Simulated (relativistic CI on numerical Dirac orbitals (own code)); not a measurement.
# Electric-dipole transitions in Db⁵⁸⁺

Computed by Dirac-Coulomb-Breit CI, orbitals from a KLI potential per configuration, QED by a radiative potential, unscaled Slater integrals (own radial code, finite nucleus).

Configurations in the expansion (outside the closed core [Ar] 3d10): 4s2 4p6 4d10 4f, 4s2 4p6 4d9 4f2, 4s2 4p5 4d10 4f2, 4s2 4p6 4d10 5s, 4s2 4p6 4d10 5p, 4s 4p6 4d10 4f2, 4s2 4p6 4d9 4f 5s, 4s2 4p6 4d10 5d, 4s2 4p6 4d9 4f 5p, 4s2 4p6 4d10 5f, 4s2 4p6 4d10 5g, 4s2 4p5 4d10 4f 5s, 4s2 4p6 4d10 6s, 4s2 4p6 4d9 4f 5f, 4s2 4p6 4d10 6p, 4s2 4p6 4d10 6d, 4s2 4p6 4d10 6f, 4s 4p6 4d10 5s2, 4s2 4p6 4d10 7s, 4s2 4p6 4d10 7p, 4s 4p6 4d10 4f 5p, 4s 4p6 4d10 5s 5d, 4s2 4p6 4d10 8s, 4p6 4d10 4f3, 4p6 4d9 4f4, 4p5 4d10 4f4, 4p6 4d9 4f3 5s. Double excitations out of closed p, d and f shells are left out; levels of such configurations are missing from the list, as are those of other unlisted configurations, and high levels can miss mixing partners. These lack a partner that the ground configuration has and come out too high: 4s2 4p6 4d9 4f 5p, 4s2 4p5 4d10 4f 5s, 4s2 4p6 4d9 4f 5f.

```tsv
λ vac (Å)	Lower	Upper	A (s⁻¹)	log gf	S velocity/length
7.9491	4s2 4p6 4d10 4f 2F°_5/2 [1]	4s2 4p6 4d10 5g 2G_7/2 [354]	9.13e+13	0.84	0.91
8.0949	4s2 4p6 4d10 4f 2F°_7/2 [2]	4s2 4p6 4d10 5g 2G_9/2 [355]	9.57e+13	0.97	0.90
8.8901	4s2 4p6 4d10 4f 2F°_5/2 [1]	4s2 4p6 4d9 4f 5p 2F_5/2 [255]	1.45e+13	0.01	1.00
8.8904	4s2 4p6 4d10 4f 2F°_7/2 [2]	4s2 4p6 4d9 4f 5p 2F_7/2 [286]	1.14e+13	0.03	1.00
8.9164	4s2 4p6 4d10 4f 2F°_5/2 [1]	4s2 4p6 4d9 4f 5p 2G_7/2 [249]	1.18e+13	0.05	1.00
8.9299	4s2 4p6 4d10 4f 2F°_7/2 [2]	4s2 4p6 4d9 4f 5p 2G_9/2 [280]	1.35e+13	0.21	1.00
9.7678	4s2 4p6 4d10 4f 2F°_5/2 [1]	4s2 4p6 4d9 4f 5p 2F_5/2 [227]	1.04e+13	-0.05	0.92
9.7911	4s2 4p6 4d10 4f 2F°_7/2 [2]	4s2 4p6 4d9 4f 5p 2F_7/2 [235]	1.36e+13	0.19	0.93
9.8486	4s2 4p6 4d10 4f 2F°_7/2 [2]	4s2 4p6 4d9 4f 5p 2G_9/2 [231]	7.92e+12	0.06	0.94
9.8594	4s2 4p6 4d10 4f 2F°_5/2 [1]	4s2 4p6 4d9 4f 5p 2G_7/2 [223]	1.01e+13	0.07	0.94
23.709	4s2 4p6 4d10 4f 2F°_5/2 [1]	4s2 4p6 4d9 4f2 2F_5/2 [94]	1.40e+13	0.85	0.71
23.838	4s2 4p6 4d10 4f 2F°_7/2 [2]	4s2 4p6 4d9 4f2 2D_5/2 [108]	1.27e+13	0.81	0.71
23.857	4s2 4p6 4d10 4f 2F°_5/2 [1]	4s2 4p6 4d9 4f2 2D_3/2 [92]	9.64e+12	0.52	0.71
23.901	4s2 4p6 4d10 4f 2F°_5/2 [1]	4s2 4p6 4d9 4f2 2P_3/2 [91]	2.64e+12	-0.04	0.71
23.932	4s2 4p6 4d10 4f 2F°_7/2 [2]	4s2 4p6 4d9 4f2 2F_7/2 [107]	1.35e+13	0.97	0.71
24.318	4s2 4p6 4d10 4f 2F°_7/2 [2]	4s2 4p6 4d9 4f2 2G_9/2 [104]	8.94e+12	0.90	0.72
24.853	4s2 4p6 4d10 4f 2F°_5/2 [1]	4s2 4p6 4d9 4f2 2G_7/2 [78]	2.10e+12	0.19	0.71
24.985	4s2 4p6 4d10 4f 2F°_5/2 [1]	4s2 4p6 4d9 4f2 2G_7/2 [77]	4.12e+12	0.49	0.71
28.262	4s2 4p6 4d9 4f2 2L_17/2 [23]	4s2 4p5 4d10 4f2 2K°_15/2 [128]	2.85e+12	0.74	0.88
28.313	4s2 4p6 4d9 4f2 2K_13/2 [6]	4s2 4p5 4d10 4f2 2I°_11/2 [114]	2.94e+12	0.63	0.88
28.326	4s2 4p6 4d9 4f2 4K_17/2 [45]	4s2 4p5 4d10 4f2 4I°_15/2 [144]	2.83e+12	0.74	0.89
28.337	4s2 4p6 4d9 4f2 4K_15/2 [16]	4s2 4p5 4d10 4f2 4I°_13/2 [123]	2.87e+12	0.68	0.89
28.399	4s2 4p6 4d9 4f2 4I_11/2 [9]	4s2 4p5 4d10 4f2 4H°_9/2 [116]	2.14e+12	0.41	0.88
28.409	4s2 4p6 4d9 4f2 4H_13/2 [21]	4s2 4p5 4d10 4f2 4G°_11/2 [125]	2.63e+12	0.58	0.89
28.483	4s2 4p6 4d9 4f2 2H_9/2 [13]	4s2 4p5 4d10 4f2 2G°_7/2 [119]	2.66e+12	0.41	0.90
28.614	4s2 4p6 4d9 4f2 4H_9/2 [7]	4s2 4p5 4d10 4f2 4G°_7/2 [112]	1.58e+12	0.19	0.89
29.373	4s2 4p6 4d10 4f 2F°_5/2 [1]	4s2 4p6 4d9 4f2 2G_7/2 [49]	1.93e+12	0.30	0.68
29.812	4s2 4p6 4d10 4f 2F°_7/2 [2]	4s2 4p6 4d9 4f2 4F_7/2 [62]	1.35e+12	0.16	0.66
30.050	4s2 4p6 4d10 4f 2F°_5/2 [1]	4s2 4p6 4d9 4f2 4G_5/2 [44]	1.08e+12	-0.06	0.66
30.118	4s2 4p6 4d10 4f 2F°_7/2 [2]	4s2 4p6 4d9 4f2 2H_9/2 [61]	8.55e+11	0.07	0.66
```

Terms are leading LS components. Brackets give the number of a level in order of energy, since labels repeat. The list gives strong lines, with weight on those to low levels, among the lowest 400 of 3043 levels, so that lines to higher ones, which can be the strongest, are missing. Levels whose partners in the same complex of configurations lie outside the list can be far off, and so can their lines. Rates are taken at the computed energies, electric ones in the length gauge. A velocity-to-length ratio far from 1 marks an uncertain rate.

At this charge energies of transitions that change n are usually good to better than 1 %, and those within a shell (Δn = 0) to a few per cent.

LS names give the leading component of a level, which can be under half, so a name can repeat, a term be missing and a line seem to break the LS rules.

Timing: the run behind this needed 4.3 s (wall time) on one thread of Intel Xeon Platinum 8223CL (Skylake/Cascade Lake). The host was shared, so the time is rough.
